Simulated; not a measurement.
Reactions of CH9BGeSi, SMILES `C[SiH2][BH][GeH3]`.

Gas-phase electronic energies from the program, PBE0-D4/def2-TZVP geometries. CCSD(T)/CBS adds triple-zeta CCSD(T) − MP2 to the extrapolated MP2 energy (def2 sets, frozen cores). This one scheme is used for every species. def2 core potentials past Kr. For Ge, Se, Sn outer-core shells are correlated without core-valence functions, which leaves a few kJ/mol of doubt a bond. Scalar relativity is left out up to krypton. Each species was taken in one conformer, which may not be the lowest. Close contacts that the SMILES don't draw, and that count in the energies: B···Cl 2.16 Å in `ClC[BH][GeH3]`.

(1) Order these by ΔE at CCSD(T)/CBS, lowest first. (Best estimate.)
A. `C[SiH2][BH][GeH3]` + `Cl[CH2][GeH3]` → `ClC[BH][GeH3]` + `C[SiH2][GeH3]`
B. `C[SiH2][BH][GeH3]` + `C[SeH]` → `C[Se][BH][GeH3]` + `C[SiH3]`
C. `C[SiH2][BH][GeH3]` + `CN[SiH3]` → `C[N]([SiH3])[GeH3]` + `B[SiH2]C`
D. `C[SiH2][BH][GeH3]` → `C[BH][GeH3]` + `[SiH2]`
E. `C[SiH2][BH][GeH3]` + `[CH3][SnH3]` → `[CH3][SnH2][GeH3]` + `B[SiH2]C`
F. `C[SiH2][BH][GeH3]` + NH₃ → `N[BH][GeH3]` + `C[SiH3]`

Largest T1 diagnostic: 0.014, for `[SiH2]`.

Results:

(1) F (-162.2 kJ/mol), B (-128.9 kJ/mol), A (-66.4 kJ/mol), E (-46.8 kJ/mol), C (-5.8 kJ/mol), D (+213.7 kJ/mol).

Wall times of runs on species here (3 to 13 atoms): PBE0-D4/def2-TZVP relaxation (16 runs), 1.3 s to 3 min each; PBE0-D4/def2-TZVP vibrational analysis (16 runs), 0.9 s to 9.5 min each. They ran on 2 to 4 threads of various AMD EPYC, Arm Neoverse and Intel Xeon processors (where recorded). Some hosts were shared, so the times are rough. The program was a development build.
